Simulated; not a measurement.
`C#[C][Ga]([NH2])[SiH3]` at its PBE0-D4/def2-TZVP geometry, where that method's forces vanish. Total charge 0; spin multiplicity 1.

```xyz
11

C     2.0469   -1.3705    1.9000
C     1.1859   -0.7789    1.2913
Ga   -0.1421    0.1310    0.2451
N    -1.3179    1.1053    1.2174
Si   -0.2840    0.0193   -2.1396
H     2.8037   -1.8902    2.4425
H    -2.0706    1.6413    0.8217
H    -1.2874    1.1721    2.2209
H    -0.5319   -1.3803   -2.5820
H     0.9875    0.4792   -2.7617
H    -1.3901    0.8718   -2.6555
```

**Question.** What forces (eV/Å) does r2SCAN-D4/def2-TZVPP give on these atoms? (An estimate is asked.)

**Answer.** The calculation gave: 
```
C1   0.290 -0.202  0.196
C2  -0.324  0.229 -0.200
Ga3  0.071 -0.065 -0.067
N4   0.047 -0.036 -0.028
Si5 -0.004  0.010  0.060
H6  -0.038  0.026 -0.026
H7  -0.028  0.022  0.011
H8  -0.018  0.017  0.032
H9   0.009  0.029  0.006
H10 -0.027 -0.012  0.009
H11  0.022 -0.017  0.006
```

Wall times of runs on this molecule (11 atoms): PBE0-D4/def2-TZVPP single point, 6 s on 2 threads; PBE0-D4/def2-TZVP vibrational analysis, 51 s on one NVIDIA H100 GPU, with 2 threads. The processor was AMD EPYC 7R13. The hosts and some GPUs were shared with other jobs. The program was a development build.
